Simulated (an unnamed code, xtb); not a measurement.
Pulling on the Sn1–H4 bond in BrFH2Sn (SMILES [F][SnH2][Br]) (multiplicity 1 held, fragments rigid). Energies count from the point at 1.700 Å.
Geometry at that point (charge 0, multiplicity 1):
```xyz
5

Sn    -0.82087    -0.25419     0.04124
F     -1.53349     1.43641    -0.55475
Br     1.64216     0.04607     0.07036
H     -1.24249    -1.37719    -1.16269
H     -1.38809    -0.45375     1.63083
```

Restricted levels (R-, RO-) in cc, def2 and unpolarised 6-31G sets keep to the state of the molecule at rest. Unrestricted levels (U-) break spin symmetry where that is lower. Curves can end on different states.

Frozen-core correlation. Filled d and f shells under p-block atoms count as core.

Programs: unnamed code (Gaussian orbitals); xtb for the GFN methods. Values without a source in brackets are computed. In def2 rows elements past Kr take small-core potentials, without spin–orbit coupling. The GFN methods have no spin term and hold the electronic entropy of 300 K.

**Question.** One of these levels gives 3.068 eV for the energy at R = 5.438 Å. Which one is it?
A. GFN2-xTB
B. U-MP2/def2-SVP
C. R-CCSD/def2-SVP

**Answer.** B, U-MP2/def2-SVP. The others give 2.818 (GFN2-xTB), 3.667 (R-CCSD/def2-SVP). The R-CCSD value is too high: coupled cluster on a closed-shell reference fails this far along a bond-breaking curve, so this is a failure of the method and not the bond's true energy.

Doubts at one or more of the structures used: a spin-contaminated determinant (U-MP2/def2-SVP); other coupled-cluster roots lie near (R-CCSD/def2-SVP); a restricted determinant that unrestricted orbitals would lower (R-CCSD/def2-SVP).

The unnamed code is a quantum-chemistry and plane-wave program.
